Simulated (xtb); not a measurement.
xtb input (GFN1-xTB):

```bash
xtb mol.xyz --gfn 1 --sp --chrg 1 --uhf 0
```
mol.xyz:
```
3

In     0.00000000     0.00000000     0.00000000
F     -0.00000000    -0.00000000    -1.85519970
F      0.00000000     0.00000000     1.85519970
```

Output:

```
           -------------------------------------------------
          |                Calculation Setup                |
           -------------------------------------------------

           -------------------------------------------------
          |                 G F N 1 - x T B                 |
           -------------------------------------------------

        Reference                      10.1021/acs.jctc.7b00118
      * Hamiltonian:
        H0-scaling (s, p, d)           1.850000    2.250000    2.000000
        zeta-weighting                 0.000000
      * Dispersion:
        s8                             2.400000
        a1                             0.630000
        a2                             5.000000
        s9                             0.000000
      * Repulsion:
        kExp                           1.500000
        rExp                           1.000000
      * Coulomb:
        alpha                          2.000000
        third order                    atomic
        anisotropic                    false
      * Halogen bond correction:
        rad-scale                      1.300000
        damping                        0.440000

          ...................................................
          :                      SETUP                      :
          :.................................................:
          :  # basis functions                  18          :
          :  # atomic orbitals                  17          :
          :  # shells                            7          :
          :  # electrons                        16          :
          :  # halogen bonds                     0          :
          :  max. iterations                   250          :
          :  Hamiltonian                  GFN1-xTB          :
          :  restarted?                      false          :
          :  GBSA solvation                  false          :
          :  PC potential                    false          :
          :  electronic temp.          300.0000000     K    :
          :  accuracy                    1.0000000          :
          :  -> integral cutoff          0.2500000E+02      :
          :  -> integral neglect         0.1000000E-07      :
          :  -> SCF convergence          0.1000000E-05 Eh   :
          :  -> wf. convergence          0.2000000E-04 e    :
          :  Broyden damping             0.4000000          :
          :  net charge                          1          :
          :  unpaired electrons                  0          :
          ...................................................

 iter      E             dE          RMSdq      gap      omega  full diag
   1    -11.2801261 -0.112801E+02  0.240E+00    3.26       0.0  T
   2    -11.2801822 -0.560498E-04  0.148E+00    3.29       1.0  T
   3    -11.2800896  0.925166E-04  0.157E-01    3.25       1.0  T
   4    -11.2801967 -0.107017E-03  0.753E-04    3.28      76.7  T
   5    -11.2801967  0.591971E-10  0.569E-04    3.28     101.5  T
   6    -11.2801967 -0.140940E-09  0.167E-06    3.28   34545.1  T
   7    -11.2801967  0.177636E-14  0.119E-07    3.28  100000.0  T

   *** convergence criteria satisfied after 7 iterations ***

         #    Occupation            Energy/Eh            Energy/eV
      -------------------------------------------------------------
         1        2.0000           -1.0908527             -29.6836
         2        2.0000           -1.0855657             -29.5397
         3        2.0000           -0.8835799             -24.0434
         4        2.0000           -0.7843440             -21.3431
         5        2.0000           -0.7843440             -21.3431
         6        2.0000           -0.7814948             -21.2656
         7        2.0000           -0.7767536             -21.1365
         8        2.0000           -0.7767536             -21.1365 (HOMO)
         9                         -0.6561524             -17.8548 (LUMO)
        10                         -0.4068811             -11.0718
        11                         -0.4068811             -11.0718
        12                         -0.3988080             -10.8521
        13                         -0.3988080             -10.8521
       ...                                ...                  ...
        17                          0.0999849               2.7207
      -------------------------------------------------------------
                  HL-Gap            0.1206012 Eh            3.2817 eV
             Fermi-level           -0.7164530 Eh          -19.4957 eV

 SCC (total)                   0 d,  0 h,  0 min,  0.002 sec
 SCC setup                      ...        0 min,  0.000 sec (  4.335%)
 Dispersion                     ...        0 min,  0.000 sec (  2.257%)
 classical contributions        ...        0 min,  0.000 sec (  0.779%)
 integral evaluation            ...        0 min,  0.001 sec ( 25.678%)
 iterations                     ...        0 min,  0.001 sec ( 35.864%)
 molecular gradient             ...        0 min,  0.001 sec ( 25.404%)
 printout                       ...        0 min,  0.000 sec (  5.258%)

         :::::::::::::::::::::::::::::::::::::::::::::::::::::
         ::                     SUMMARY                     ::
         :::::::::::::::::::::::::::::::::::::::::::::::::::::
         :: total energy             -11.269752406087 Eh    ::
         :: gradient norm              0.007295714370 Eh/a0 ::
         :: HOMO-LUMO gap              3.281725483693 eV    ::
         ::.................................................::
         :: SCC energy               -11.280196664439 Eh    ::
         :: -> electrostatic           0.120236667746 Eh    ::
         :: repulsion energy           0.010786208515 Eh    ::
         :: dispersion energy         -0.000341950162 Eh    ::
         :: halogen bond corr.         0.000000000000 Eh    ::
         :: add. restraining           0.000000000000 Eh    ::
         :: total charge               1.000000000000 e     ::
         :::::::::::::::::::::::::::::::::::::::::::::::::::::

           -------------------------------------------------
          |                Property Printout                |
           -------------------------------------------------

    * Orbital Energies and Occupations

         #    Occupation            Energy/Eh            Energy/eV
      -------------------------------------------------------------
         1        2.0000           -1.0908527             -29.6836
         2        2.0000           -1.0855657             -29.5397
         3        2.0000           -0.8835799             -24.0434
         4        2.0000           -0.7843440             -21.3431
         5        2.0000           -0.7843440             -21.3431
         6        2.0000           -0.7814948             -21.2656
         7        2.0000           -0.7767536             -21.1365
         8        2.0000           -0.7767536             -21.1365 (HOMO)
         9                         -0.6561524             -17.8548 (LUMO)
        10                         -0.4068811             -11.0718
        11                         -0.4068811             -11.0718
        12                         -0.3988080             -10.8521
        13                         -0.3988080             -10.8521
        14                         -0.3805349             -10.3549
        15                         -0.3616589              -9.8412
        16                         -0.3616589              -9.8412
        17                          0.0999849               2.7207
      -------------------------------------------------------------
                  HL-Gap            0.1206012 Eh            3.2817 eV
             Fermi-level           -0.7164530 Eh          -19.4957 eV
Note: The following floating-point exceptions are signalling: IEEE_DENORMAL
normal termination of xtb

  Mulliken/CM5 charges         n(s)   n(p)   n(d)
     1In    1.16718  1.24776   1.316  0.469  0.047
     2F    -0.08359 -0.12388   1.834  5.249  0.000
     3F    -0.08359 -0.12388   1.834  5.249  0.000

Wiberg/Mayer (AO) data.
largest (>0.10) Wiberg bond orders for each atom

 ---------------------------------------------------------------------------
     #   Z sym  total        # sym  WBO       # sym  WBO       # sym  WBO
 ---------------------------------------------------------------------------
     1  49 In   1.824 --     3 F    0.912     2 F    0.912
     2   9 F    1.289 --     1 In   0.912     3 F    0.378
     3   9 F    1.289 --     1 In   0.912     2 F    0.378
 ---------------------------------------------------------------------------

Topologies differ in total number of bonds
Writing topology from bond orders to xtbtopo.mol

 dipole moment from electron density (au)
     X       Y       Z
  -0.0000  -0.0000   0.0000  total (Debye):    0.000

           -------------------------------------------------
          | TOTAL ENERGY              -11.269752406087 Eh   |
          | GRADIENT NORM               0.007295714370 Eh/α |
          | HOMO-LUMO GAP               3.281725483693 eV   |
           -------------------------------------------------

------------------------------------------------------------------------
------------------------------------------------------------------------
 total:
 SCF:
```

It need not be the lowest isomer of its formula.
